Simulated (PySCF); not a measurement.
Isomers of C5H11PSSi, mass 162.009 u with the commonest isotopes. Theory: PBE0/pcSseg-1 in PySCF (dipole) on a GFN2-xTB geometry, gas phase. One conformer each, none proved a minimum here; rigid rotors.

Question: Order these by out-of-plane moment Σ m c² = (Ia + Ib − Ic)/2, largest first.
A. `[CH2:1]=[CH:2][CH2:3][P@@:4]1(=[S:5])[CH2:6][C@@H:7]1[SiH3:8]` with C1–C2–C3–P4 -96°, C2–C3–P4–S5 -175°
B. `[CH2:1]=[CH:2][C@@H:3]1[C@@H:4]([SiH3:5])[CH2:6][P@@H:7]1=[S:8]` with C1–C2–C3–C4 -130°, C2–C3–C4–Si5 145°, C3–C4–C6–P7 -17°, C4–C6–P7–S8 139°, C2–C3–P7–C6 101°
C. `[CH3:1][P@:2]1(=[S:3])[CH2:4][CH:5]=[C:6]([SiH3:7])[CH2:8]1` with C1–P2–C4–C5 -83°, P2–C4–C5–C6 -17°, C5–C6–C8–P2 18°, C1–P2–C8–C6 82°

Answer: C (87.45 u·Å²), A (58.31 u·Å²), B (45.40 u·Å²).

Question: Order these by radius of gyration √(Σ m r²/M), largest first.
A. `[CH2:1]=[CH:2][C@@H:3]1[C@@H:4]([SiH3:5])[CH2:6][P@@H:7]1=[S:8]` with C1–C2–C3–C4 -130°, C2–C3–C4–Si5 145°, C3–C4–C6–P7 -17°, C4–C6–P7–S8 139°, C2–C3–P7–C6 101°
B. `[CH3:1][P@:2]1(=[S:3])[CH2:4][CH:5]=[C:6]([SiH3:7])[CH2:8]1` with C1–P2–C4–C5 -83°, P2–C4–C5–C6 -17°, C5–C6–C8–P2 18°, C1–P2–C8–C6 82°
C. `[CH2:1]=[CH:2][CH2:3][P@@:4]1(=[S:5])[CH2:6][C@@H:7]1[SiH3:8]` with C1–C2–C3–P4 -96°, C2–C3–P4–S5 -175°

Answer: B (2.358 Å), A (2.304 Å), C (2.280 Å).

Question: Order these by rotational constant A, largest first.
A. `[CH3:1][P@:2]1(=[S:3])[CH2:4][CH:5]=[C:6]([SiH3:7])[CH2:8]1` with C1–P2–C4–C5 -83°, P2–C4–C5–C6 -17°, C5–C6–C8–P2 18°, C1–P2–C8–C6 82°
B. `[CH2:1]=[CH:2][C@@H:3]1[C@@H:4]([SiH3:5])[CH2:6][P@@H:7]1=[S:8]` with C1–C2–C3–C4 -130°, C2–C3–C4–Si5 145°, C3–C4–C6–P7 -17°, C4–C6–P7–S8 139°, C2–C3–P7–C6 101°
C. `[CH2:1]=[CH:2][CH2:3][P@@:4]1(=[S:5])[CH2:6][C@@H:7]1[SiH3:8]` with C1–C2–C3–P4 -96°, C2–C3–P4–S5 -175°

Answer: A (2618 MHz), B (1593 MHz), C (1381 MHz).

| SMILES | point group | Ia (u·Å²) | Ib (u·Å²) | Ic (u·Å²) | κ | μa (D) | μb (D) | μc (D) |
| --- | --- | --- | --- | --- | --- | --- | --- | --- |
| C[P@]1(=S)CC=C([SiH3])C1 | C1 | 193.04 | 794.86 | 813.01 | -0.99 | 3.81 | 1.94 | 1.40 |
| C=C[C@@H]1[C@@H]([SiH3])C[P@@H]1=S | C1 | 317.35 | 588.19 | 814.75 | -0.51 | 4.11 | 0.58 | 0.34 |
| C=CC[P@@]1(=S)C[C@@H]1[SiH3] | C1 | 365.85 | 534.38 | 783.62 | -0.18 | 3.18 | 3.17 | 0.73 |

Timing: 3 timed runs behind this (PBE0/pcSseg-1 NMR shielding; inputs of 19 atoms) needed 43 to 90 s of wall time each, on one thread of Arm Neoverse N1 (where recorded). Some hosts were shared, so the times are rough.
